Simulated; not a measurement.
C$_{2}$H$_{7}$ClGe (`[CH3][GeH2][CH2]Cl`), relaxed with RKS PBE0-D4/def2-TZVP from a PBE-D4/def2-SVP geometry. The force threshold is 0.005 eV/Å; the program also tests the step.

Total charge 0; spin multiplicity 1.

Start:

```xyz
11

C     0.386    0.704    1.427
Ge    0.777   -0.118   -0.310
C    -0.932   -0.732   -1.112
Cl   -2.085    0.655   -1.226
H     1.290    1.178    1.855
H     0.013   -0.059    2.139
H    -0.397    1.475    1.289
H     1.713   -1.354   -0.156
H     1.430    0.900   -1.283
H    -0.786   -1.134   -2.134
H    -1.408   -1.515   -0.490
```

**Question.** How much energy does the relaxation release, and in how many steps? (An estimate is asked.)

**Answer.** Computed: 0.04 eV, in 6 steps.

**Question.** Which bonds change most? (Best estimate.)

**Answer.** Computed: C3–Cl4 from 1.808 to 1.784 Å; C3–H10 from 1.107 to 1.089 Å; C3–H11 from 1.107 to 1.090 Å; C1–H7 from 1.108 to 1.090 Å.

**Question.** Give the relaxed structure. (Estimate.)

**Answer.** The calculation gave: 
```xyz
11

C     0.390    0.703    1.428
Ge    0.757   -0.103   -0.306
C    -0.928   -0.734   -1.109
Cl   -2.089    0.611   -1.266
H     1.303    1.114    1.860
H    -0.016   -0.042    2.114
H    -0.338    1.506    1.311
H     1.691   -1.325   -0.167
H     1.392    0.912   -1.272
H    -0.766   -1.144   -2.104
H    -1.397   -1.498   -0.489
```

Wall time of a run on this molecule (11 atoms): PBE0-D4/def2-TZVP relaxation, 30 s. It ran on 4 threads of Arm Neoverse V1. The host was shared, so the time is rough. The program was a development build.
